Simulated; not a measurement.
`F[SiH](Cl)N[SiH3]` + CH₃OH → `CO[SiH](F)Cl` + `N[SiH3]` at 500 K and 1 bar (ligand exchange at the Si–N bond).

Calculated with an electronic-structure code (gas phase, PBE0-D4/def2-TZVP geometries, no zero-point term in ΔE). CBS: MP2 limit from def2 TZ/QZ plus the TZ coupled-cluster correction, frozen cores. This one scheme is used for every species. Each species was taken in one conformer, which may not be the lowest.

```csv
species,CCSD(T)/CBS energy (Eh),H − E (kJ/mol),S (J/(mol·K))
`F[SiH](Cl)N[SiH3]`,-1195.61660,196.1,444.2
CH₃OH,-115.61712,157.0,265.4
`CO[SiH](F)Cl`,-964.44325,191.7,407.8
`N[SiH3]`,-346.80422,161.3,303.9
```

H − E and S are ideal-gas, rigid-rotor, harmonic terms from PBE0-D4/def2-TZVP, for one conformer and one mirror image of each species. 1 Eh = 2625.50 kJ/mol, R = 8.31446 J/(mol·K).

Problem. By hand: ΔE, ΔH, ΔS and ΔG.

Solution. ΔE = (-964.44325) + (-346.80422) − (-1195.61660) − (-115.61712) = -0.01375 Eh = -36.1 kJ/mol. Δ(H − E) = 191.7 + 161.3 − 196.1 − 157.0 = -0.1, so ΔH = -36.2 kJ/mol. ΔS = 407.8 + 303.9 − 444.2 − 265.4 = 2.1 J/(mol·K). ΔG = -36.2 − 500 × (2.1)/1000 = -37.2 kJ/mol.

Problem. By hand: the equilibrium constant, and the temperature at which ΔG would vanish if ΔH and ΔS stayed fixed.

Solution. log₁₀ K = −ΔG/(RT ln 10) = 3.9. ΔH and −TΔS have one sign here, so there is no such temperature. One of them is within its doubt of zero, so this could turn.

The number of gas molecules stays the same, so ΔS is small and ΔH decides. A doubt of 5 kJ/mol in ΔE shifts log₁₀ K by 0.5 here. Other conformers and mirror images would add mixing entropy, several J/(mol·K) or more a flexible species. Modes under 60 cm⁻¹, often nearly free rotors, make the harmonic entropy too high. These are equilibria of isolated gas molecules and say nothing of rates. Largest T1 diagnostic: 0.011 (customary marks: 0.02 for closed shells, 0.045 for open ones).

Wall-clock times of runs on species here (6 to 10 atoms): PBE0-D4/def2-TZVP relaxation (4 runs), 4 to 51 s each; PBE0-D4/def2-TZVP vibrational analysis (4 runs), 15 s to 2.6 min each. They ran on 2 to 4 threads of various Arm Neoverse and Intel Xeon processors (where recorded). Some hosts were shared, so the times are rough. The program was a development build.
